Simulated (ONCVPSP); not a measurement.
What the settings do to the ONCV potential of neptunium (Np)

Base potential:

* Element: Np
* Generator: ONCVPSP 4.0.1
* Type: optimised norm-conserving Vanderbilt (ONCV)
* Functional: revPBE
* Relativity: fully relativistic
* Frozen core: [Xe] 4f14 5d10
* Valence charge: 15
* Reference configuration: 5f4 6s2 6p6 6d1 7s2
* Partial waves: 6s+7s: rc 2.30 bohr, ncon 4, nbas 8, qcut 6.4 1/bohr, 2 projectors; 6p: rc 2.85 bohr, ncon 4, nbas 8, qcut 4.6 1/bohr, 3 projectors, debl 2.1 Ha; 6d: rc 2.50 bohr, ncon 5, nbas 8, qcut 3.7 1/bohr, 2 projectors, debl 3.9 Ha; 5f: rc 1.25 bohr, ncon 4, nbas 8, qcut 9.3 1/bohr, 2 projectors, debl 2.2 Ha
* Local potential: polynomial inside 0.80 bohr (lpopt 5, dvloc0 1 Ha)
* Core correction: none

Open shells are filled in proportion to 2j + 1.

All-electron outer shells of the reference configuration (revPBE, scalar-relativistic, ld1.x):

| shell | level (eV) | outermost node (bohr) | outermost maximum (bohr) |
| --- | --- | --- | --- |
| 5d | -104.64 | 0.42 | 0.78 |
| 6s | -49.93 | 0.76 | 1.32 |
| 6p | -23.97 | 0.87 | 1.58 |
| 7s | -4.25 | 1.71 | 3.42 |
| 5f | -4.25 | 0.43 | 1.02 |
| 6d | -2.22 | 1.05 | 2.35 |

Cutoffs, loose and tight: the cutoffs (Ha) at which the residual kinetic energy of the hardest occupied pseudo-wave falls to 1 and 0.1 mHa per electron. They do not see the model core or the augmentation charge, which bear on the density cutoff. Test errors are all-electron minus pseudo excitation energies from the reference, over the configurations 5f4 6s2 6p6 6d1 7s1; 5f4 6s2 6p6 6d1 7s0; 5f4 6s2 6p6 6d0 7s0; 5f4 6s2 6p6 6d1 7s0 7p2. A dash means not determined; rows that change the core or the reference have their own tests. The largest error is taken over the tests solved by every variant that gives reliable tests at all: 5f4 6s2 6p6 6d1 7s0; 5f4 6s2 6p6 6d1 7s0 7p2; 5f4 6s2 6p6 6d1 7s1.

A true bound ghost makes a file unfit for plane-wave use even where its test errors are small: the radial tests pick states by their node count and pass the ghost by.

| change | outcome | cutoff, loose | cutoff, tight | bound ghosts | GHOST(+) flags above zero | largest test error (meV) |
| --- | --- | --- | --- | --- | --- | --- |
| base | generated | 101 Ha | 170 Ha | s, p3/2, d5/2, p1/2, d3/2 | s, p3/2, f7/2, f5/2 | +0.8 |
| p: qcut 3.5 | generated | 101 Ha | 170 Ha | s, p3/2, d5/2, p1/2, d3/2 | s, p3/2, f7/2, f5/2 | +0.5 |
| p: qcut 4.4 | generated | 101 Ha | 170 Ha | s, p3/2, d5/2, p1/2, d3/2 | s, p3/2, f7/2, f5/2 | +0.9 |
| p: qcut 4.8 | generated | 101 Ha | 170 Ha | s, p3/2, d5/2, p1/2, d3/2 | s, p3/2, f7/2, f5/2 | +0.8 |
| p: qcut 5.5 | generated | 101 Ha | 170 Ha | s, p3/2, d5/2, p1/2, d3/2 | s, f7/2, f5/2 | +0.7 |
| p: qcut 6.2 | generated | 101 Ha | 170 Ha | s, p3/2, d5/2, p1/2, d3/2 | s, f7/2, f5/2 | +0.5 |
| p: qcut 6.7 | generated | 101 Ha | 170 Ha | s, p3/2, d5/2, p1/2, d3/2 | s, p3/2, f7/2, f5/2 | +0.1 |

(1) What comes out with this change to the base: p: qcut 2.7?

Results:

(1) outcome: generated; cutoff, loose: 101 Ha; cutoff, tight: 170 Ha; bound ghosts: s, p3/2, d5/2, p1/2, d3/2; GHOST(+) flags above zero: s, p3/2, f7/2, f5/2; largest test error (meV): -2.2.

Reading the sweep of the qcut of the p channel (base included, trends over the rows without a ghost): Bound ghosts are found at 2.7, 3.5, 4.4, 4.6, 4.8, 5.5, 6.2, 6.7 1/bohr. Every judged row has one, so this setting neither creates nor removes them.

Timing: 8 timed runs behind this took 11 to 12 s of wall time each (median 11 s), on one thread (processor not recorded).
